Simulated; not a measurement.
Ionisation ladder of copper, from Cu2+ to Cu12+. Each ion is in the ground configuration listed by NIST, and IE = E(next ion) - E(this ion). All-electron calculation, scalar-relativistic Kohn-Sham, r2SCAN, spin-unpolarised, spherical densities, finite nucleus; meta-GGA in the generalised Kohn-Sham scheme; Fermi nuclear charge, rms radius 3.8823 fm. Program: a radial shooting solver on a logarithmic mesh with Libxc functionals.

species	configuration	E (hartree)	IE, Delta-SCF (eV)	<r> HOMO (bohr)	IE, NIST (eV)	kind	error (eV)
Cu2+	[Ar] 3d9	-1654.02248	39.178	0.917	36.84	exp.	+2.337
Cu3+	[Ar] 3d8	-1652.58273	59.920	0.853	57.38	semi-emp.	+2.540
Cu4+	[Ar] 3d7	-1650.38073	83.154	0.803	80	semi-emp.	+3.354
Cu5+	[Ar] 3d6	-1647.32487	108.60	0.762	103	semi-emp.	+5.6
Cu6+	[Ar] 3d5	-1643.33396	136.06	0.728	139	semi-emp.	-2.9
Cu7+	[Ar] 3d4	-1638.33379	165.41	0.698	166	theory	-0.6
Cu8+	[Ar] 3d3	-1632.25517	196.53	0.672	198	theory	-1.5
Cu9+	[Ar] 3d2	-1625.03274	229.35	0.648	232.2	semi-emp.	-2.8
Cu10+	[Ar] 3d1	-1616.60426	263.79	0.627	265.3	exp.	-1.5
Cu11+	[Ar]	-1606.91013	370.32	0.638	367	semi-emp.	+3.3
Cu12+	[Ne] 3s2 3p5	-1593.30121	405.29	0.627	401.0	semi-emp.	+4.3

Reference values: NIST Atomic Spectra Database (exp. = measured, semi-emp. = semi-empirical, theory = theoretical value adopted there). Errors are taken from the NIST values before rounding. The ionisation energy per charge of the ion left behind rises most, in proportion, at Cu11+ ([Ar]), from 23.981 to 30.860 eV. Against the entries that are not theoretical the mean signed error is +2.1 % and the largest +6.3 %. Spin polarisation and multiplet splitting are left out, so open shells lie too high by an amount that depends on their filling.

Beside tabulated values, note that spin-unpolarised runs miss the spin-polarisation part of the exchange energy of open shells.

Run times: 12 timed runs behind this needed 0.05 to 3.2 s of wall time each (median 0.06 s), on one thread (processor not recorded).
